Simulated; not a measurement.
The numbers below are computed, except where a source is named.
Ga4+, 27 electrons, occupied as [Ne] 3s1.75 3p6 3d9.25 (fractional occupations, a model configuration).

Code: a radial shooting solver on a logarithmic mesh with Libxc functionals. Model: Dirac Kohn-Sham, PBEsol, spin-unpolarised, spherical densities, point nucleus; open shells fill j = l - 1/2 first.

Energy parts (Ry):
| part | energy |
|---|---|
| total | -3873.75138 |
| kinetic | 3950.48565 |
| electron-nucleus | -9235.28658 |
| Hartree | 1555.81431 |
| exchange-correlation | -144.76476 |

Orbitals (lengths in bohr, moments of r in powers of bohr; r(90%) holds 90 % of the orbital's charge):
orbital,occ.,eigenvalue (Ry),<r^2>,<r^4>,<r>,r(90%)
1s1/2,2,-755.5106,0.003181,0.00002604,0.04862,0.0869
2s1/2,2,-97.06633,0.05598,0.005443,0.2177,0.337
2p1/2,2,-86.46277,0.04359,0.003848,0.1884,0.308
2p3/2,4,-84.43188,0.04509,0.004091,0.1919,0.313
3s1/2,1.75,-15.13535,0.4831,0.3747,0.6473,0.968
3p1/2,2,-11.69280,0.5176,0.4606,0.6636,1.02
3p3/2,4,-11.42015,0.5333,0.4888,0.6737,1.03
3d3/2,4,-5.60191,0.6875,1.054,0.7402,1.24
3d5/2,5.25,-5.56442,0.6951,1.077,0.7444,1.25

The highest occupied level is 3d5/2 at -75.708 eV. The density falls to 0.001 e/bohr^3 at r = 2.38 bohr. Summed over all electrons, <r^2> = 10.80 bohr^2, which gives a Langevin (diamagnetic) susceptibility term of -8.55 x 10^-6 cm^3/mol.

The calculation behind this took 0.08 s on one thread (processor not recorded).
